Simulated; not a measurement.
Species: Db. Configuration: [Rn] 5f14 6d3 7s2 (the NIST ground configuration). Method: Dirac Kohn-Sham, LDA (Slater exchange, Perdew-Wang correlation), spin-unpolarised, spherical densities, point nucleus; open shells fill j = l - 1/2 first; computed with a radial shooting solver on a logarithmic mesh with Libxc functionals.

Normalised radial functions P(r) = r R(r) (large component), r in bohr:

| r | 6s1/2 | 6d3/2 |
|---|---|---|
| 0.001236 | 0.1240 | 0.0001 |
| 0.001981 | 0.1494 | 0.0002 |
| 0.003201 | 0.1658 | 0.0005 |
| 0.005132 | 0.1553 | 0.0015 |
| 0.008228 | 0.0932 | 0.0043 |
| 0.0133 | -0.0399 | 0.0126 |
| 0.02132 | -0.1971 | 0.0336 |
| 0.03418 | -0.2172 | 0.0776 |
| 0.05523 | 0.0735 | 0.1360 |
| 0.08855 | 0.3345 | 0.1243 |
| 0.1431 | -0.1321 | -0.0631 |
| 0.2294 | -0.3880 | -0.1970 |
| 0.3678 | 0.5384 | 0.1022 |
| 0.5944 | 0.0374 | 0.2768 |
| 0.9529 | -1.1357 | -0.2303 |
| 1.528 | -0.6761 | -0.6630 |
| 2.469 | -0.0995 | -0.5948 |
| 3.958 | -0.0031 | -0.3128 |
| 6.397 | 0.0000 | -0.0915 |
| 10.26 | 0.0000 | -0.0119 |

6s1/2: eigenvalue -83.104 eV, 5 radial nodes at r = 0.0118, 0.0505, 0.131, 0.285, 0.601 bohr, <r> = 1.11 bohr, 90 % of the charge inside 1.58 bohr. 6d3/2: eigenvalue -3.405 eV, 3 radial nodes at r = 0.126, 0.328, 0.801 bohr, <r> = 2.45 bohr, 90 % of the charge inside 3.94 bohr.

Time and hardware: the calculation behind this took 0.32 s of wall time on one thread (processor not recorded).
